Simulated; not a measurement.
Results of a calculation; reference values are marked as such.
Species: F4+. Configuration: [He] 2s1.5 2p1 3s0.5 (fractional occupations, a model configuration).

Level of theory: Dirac Kohn-Sham, PBE, spin-unpolarised, spherical densities, point nucleus; open shells are shared between the two j in proportion to 2j + 1 (a radial shooting solver on a logarithmic mesh with Libxc functionals).

Energy parts (Ry):
| part | energy |
|---|---|
| total | -181.57432 |
| kinetic | 181.71939 |
| electron-nucleus | -395.67336 |
| Hartree | 47.04345 |
| exchange-correlation | -14.66380 |

Orbitals (lengths in bohr, moments of r in powers of bohr; <r^-3> diverges for s and p1/2):
orbital      occ.  eigenvalue (Ry)    <r^2>     <r^4>     <r>  <r^-3>
1s1/2           2        -57.88035  0.04158  0.004490  0.1756       -
2s1/2         1.5         -9.01722   0.8037     1.114  0.8266       -
2p1/2    0.333333         -7.78087   0.6978    0.9681  0.7555       -
2p3/2    0.666667         -7.77184   0.6994    0.9722  0.7564   14.32
3s1/2         0.5         -3.07455    5.360     42.24   2.173       -

The highest occupied level is 3s1/2 at -41.831 eV. Summed over all electrons, <r^2> = 4.667 bohr^2, which gives a Langevin (diamagnetic) susceptibility term of -3.7 x 10^-6 cm^3/mol.

Run time: the run behind this took 0.05 s on one thread (processor not recorded).
